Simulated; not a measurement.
Values are calculated unless marked as measured or tabulated.
Correlation energies from several functionals, in hartree. Species: Cl6+ [Ne] 3s1; Ag [Kr] 4d10 5s1; Lu2+ [Xe] 4f14 6s1; Re+ [Xe] 4f14 5d5 6s1; S15+ 1s1. Level of theory: non-relativistic Kohn-Sham, PBE, spin-polarised, spherical densities, point nucleus (a radial shooting solver on a logarithmic mesh with Libxc functionals). Every spin shell is full or empty, so the densities are truly spherical. Functionals are evaluated on that one density, not self-consistently.

functional,Cl6+,Ag,Lu2+,Re+,S15+
PW92,-0.98569,-4.4414,-7.1392,-7.6098,-0.056434
VWN5,-0.99066,-4.4611,-7.1693,-7.6421,-0.056351
PZ,-0.98326,-4.4389,-7.1428,-7.6090,-0.057028
Wigner,-0.55556,-2.4918,-3.7156,-3.8553,0
Chachiyo,-0.97065,-4.3811,-7.0588,-7.5215,-0.056063
PBE,-0.41750,-2.4726,-4.1400,-4.4457,-0.0061031
LYP,-0.48130,-2.3649,-3.7342,-3.9433,0
P86,-0.48451,-2.8016,-4.6608,-4.9944,-0.017489
PW91,-0.47105,-2.6706,-4.4515,-4.7758,-0.0099055
OP (B88),-0.46685,-2.2945,-3.6535,-3.8562,0
TPSS,-0.41904,-2.4736,-4.1380,-4.4381,0
revTPSS,-0.42759,-2.5046,-4.1739,-4.4752,0
SCAN,-0.41666,-2.4758,-4.2013,-4.4949,0
r2SCAN,-0.42085,-2.4898,-4.2185,-4.5111,0
B95,-0.52509,-2.9952,-5.1481,-5.5020,0

Time and hardware: 5 timed runs behind this took 0.05 to 0.26 s of wall time each (median 0.2 s), on one thread (processor not recorded).
